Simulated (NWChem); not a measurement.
AlNH$_{4}$F$_{2}$; SMILES of its parts N.[F][AlH][F]

```xyz
8

Al    -0.2957    -0.0036     0.4464
H     -0.3426     0.3054     1.9985
F     -0.8084     1.1932    -0.6182
F     -0.6075    -1.5766    -0.0607
N      1.6651     0.0286    -0.1000
H      1.8966    -0.8812    -0.5040
H      2.3314     0.2268     0.6471
H      1.7796     0.7360    -0.8287
```
Atoms are numbered in this order, from 1.

Program: NWChem. Geometry: optimised at PBE0/def2-SVP. Atomic charges in e: unrestrained fits to the electrostatic potential beside Mulliken populations; buried atoms are poorly determined by the fit.

Predict the results for B3LYP/def2-SVP. Quantities: ESP Al1; Mulliken Al1; ESP F3; Mulliken F3; ESP F4; Mulliken F4; ESP N5; Mulliken N5; relative RMS misfit of the potential (%).


```
Property                                  Result
----------------------------------------  ------
ESP Al1                                     1.01
Mulliken Al1                                0.84
ESP F3                                     -0.48
Mulliken F3                                -0.43
ESP F4                                     -0.48
Mulliken F4                                -0.43
ESP N5                                     -0.54
Mulliken N5                                -0.21
relative RMS misfit of the potential (%)      11
```
